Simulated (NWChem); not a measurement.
```json
[
 {"": "A", "SMILES": "C([SiH2]O)C", "formula": "C2H8OSi", "geometry optimised at": "PBE0/def2-SVP"},
 {"": "B", "SMILES": "C[SiH](C)O", "formula": "C2H8OSi", "geometry optimised at": "PBE0/def2-SVP"},
 {"": "C", "SMILES": "O=C1OCB1O", "formula": "C2H3BO3", "geometry optimised at": "PBE0/def2-SVP"},
 {"": "D", "SMILES": "CO[SiH2]C", "formula": "C2H8OSi", "geometry optimised at": "PBE0/def2-SVP"}
]
```

Q: Rank by dipole moment, lowest first, as NWChem gives it at PBE/def2-TZVP. Flexible species stand in one conformer each, which need not be the lowest.

A: D (0.13 D), A (1.60 D), B (1.90 D), C (3.46 D)
